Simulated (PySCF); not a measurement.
These 3 structures share the formula C2H9GeNOSi. Method: PBE0-D3(BJ)/def2-SVP geometry optimisation, gas phase (PySCF). Energies are electronic, without zero-point or thermal terms, for one conformer each. No frequencies were run at this level. Point groups hold within 0.08 Å.

Problem. Rank from lowest to highest electronic energy at this level (kJ/mol).
A. `[CH3:1][C:2](=[O:3])[N:4]([SiH3:5])[GeH3:6]` with C1–C2–N4–Si5 0°
B. `[CH3:1][C:2](=[O:3])[SiH2:4][NH:5][GeH3:6]` with C1–C2–Si4–N5 6°, C2–Si4–N5–Ge6 -99°
C. `[CH3:1]/[N:2]=[CH:3]\[SiH2:4][O:5][GeH3:6]` with N2–C3–Si4–O5 -178°, C3–Si4–O5–Ge6 70°

Solution. A (0.0), B (73.7), C (75.7).

As drawn, the lowest has a C=O bond and a C(=O)–N unit, which the highest lacks; the highest has a C=N bond, an Si–O bond and an Si–C bond, which the lowest lacks. Neighbours about 10 kJ/mol apart or less (CC(=O)[SiH2][NH][GeH3] and C/N=C\[SiH2][O][GeH3]) can change places with a better method, another conformer or zero-point energy.

```json
{"SMILES": "CC(=O)[N]([SiH3])[GeH3]", "E (Eh)": "-2577.01275", "E rel (kJ/mol)": "0.0", "dipole (D)": "2.36", "point group": "Cs", "A, B, C (MHz)": "2391, 1445, 926.3"}
{"SMILES": "CC(=O)[SiH2][NH][GeH3]", "E (Eh)": "-2576.98470", "E rel (kJ/mol)": "73.7", "dipole (D)": "3.42", "point group": "C1", "A, B, C (MHz)": "4318, 709.4, 646.7"}
{"SMILES": "C/N=C\\[SiH2][O][GeH3]", "E (Eh)": "-2576.98393", "E rel (kJ/mol)": "75.7", "dipole (D)": "1.36", "point group": "C1", "A, B, C (MHz)": "5841, 636.9, 598.0"}
```

Problem. How do the relative energies change in single points at PBE0/pcSseg-1 (no added dispersion term) on the same geometries?

Solution. 
| SMILES | PBE0-D3(BJ)/def2-SVP (kJ/mol) | PBE0/pcSseg-1 (kJ/mol) | shift |
| --- | --- | --- | --- |
| CC(=O)[N]([SiH3])[GeH3] | 0.0 | 0.0 | 0.0 |
| CC(=O)[SiH2][NH][GeH3] | 73.7 | 64.2 | -9.5 |
| C/N=C\[SiH2][O][GeH3] | 75.7 | 65.7 | -10.0 |

Each column counts from its own lowest isomer. The order is unchanged; the largest shift is 10.0 kJ/mol.

Wall times with 15 atoms in the input: PBE0/pcSseg-1 NMR shielding (3 runs), 21 to 34 s each; PBE0-D3(BJ)/def2-SVP geometry optimisation (3 runs), 92 s to 2.8 min each. They ran on one thread of AMD EPYC 9R45 (where recorded). This isn't a like-for-like benchmark. Some hosts were shared with other jobs.
